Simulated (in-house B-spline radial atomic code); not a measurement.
Ionisation energies with and without relativity, with size and susceptibility from the Dirac run. Dirac energy differences include first-order Breit, QED and recoil terms. NIST's values go from ground level to ground level; the uncertainty of those that are theory runs from under 0.1 % in few-electron ions to several per cent in heavy many-electron ones. Computed with a B-spline radial code for spherical atoms: non-relativistic Hartree-Fock and Dirac-Hartree-Fock, averages of the configuration (point nuclei without relativity, finite nuclei with it).

For ions that NIST doesn't list, the configuration is carried over from the isoelectronic series.

| ion | configuration | configuration after | ionisation non-relativistic (eV) | ionisation Dirac Breit and QED (eV) | tabulated value (eV) | tabulated kind | radius at density 0.001 (bohr) | diamagnetic susceptibility (10⁻⁶ cm³/mol) |
| --- | --- | --- | --- | --- | --- | --- | --- | --- |
| Ne3+ | [He] 2s2 2p3 | [He] 2s2 2p2 | 93.30 | 93.29 | 97.19 | semi-empirical | 2.155 | -2.8975 |
| Se3+ | [Ar] 3d10 4s2 4p1 | [Ar] 3d10 4s2 | 41.72 | 41.81 | 42.947 | measured | 3.303 | -14.768 |
| Rh3+ | [Kr] 4d6 | [Kr] 4d5 | 45.93 | 45.34 | 42 | tabulated theory | 3.149 | -20.779 |
| Ag3+ | [Kr] 4d8 | [Kr] 4d7 | 50.70 | 50.02 | 49 | tabulated theory | 3.043 | -20.525 |
| Sb3+ | [Kr] 4d10 5s2 | [Kr] 4d10 5s1 | ? | ? | ? | measured | ? | ? |
| La3+ | [Kr] 4d10 5s2 5p6 | [Kr] 4d10 5s2 5p5 | ? | ? | ? | semi-empirical | ? | ? |
| Ra3+ | [Xe] 4f14 5d10 6s2 6p5 | [Xe] 4f14 5d10 6s2 6p4 | 42.68 | 43.88 | 41 | tabulated theory | 3.748 | -40.75 |
| Np3+ | [Rn] 5f4 | [Rn] 5f3 | ? | ? | ? | semi-empirical | ? | ? |
| Cf3+ | [Rn] 5f9 | [Rn] 5f8 | 46.51 | 37.42 | 37.7 | semi-empirical | 3.367 | -38.792 |
| Ds3+ | [Rn] 5f14 6d5 7s2 | [Rn] 5f14 6d5 7s1 | - | 39.29 | - | - | 3.793 | -45.719 |
| Cn3+ | [Rn] 5f14 6d7 7s2 | [Rn] 5f14 6d6 7s2 | 53.24 | 47.65 | - | - | 3.677 | -45.611 |

Fill in the row of Sb3+.

ionisation non-relativistic (eV): 40.15; ionisation Dirac Breit and QED (eV): 41.62; tabulated value (eV): 43.804; radius at density 0.001 (bohr): 3.495; diamagnetic susceptibility (10⁻⁶ cm³/mol): -23.979.

Fill in the row of La3+.

ionisation non-relativistic (eV): 49.51; ionisation Dirac Breit and QED (eV): 49.91; tabulated value (eV): 49.95; radius at density 0.001 (bohr): 3.513; diamagnetic susceptibility (10⁻⁶ cm³/mol): -30.961.

Fill in the row of Np3+.

ionisation non-relativistic (eV): 38.38; ionisation Dirac Breit and QED (eV): 31.13; tabulated value (eV): 33.8; radius at density 0.001 (bohr): 3.561; diamagnetic susceptibility (10⁻⁶ cm³/mol): -40.918.

Time and hardware: 43 timed runs behind this took 0.02 to 2.4 s of wall time each (median 0.78 s), on one thread (processor not recorded).
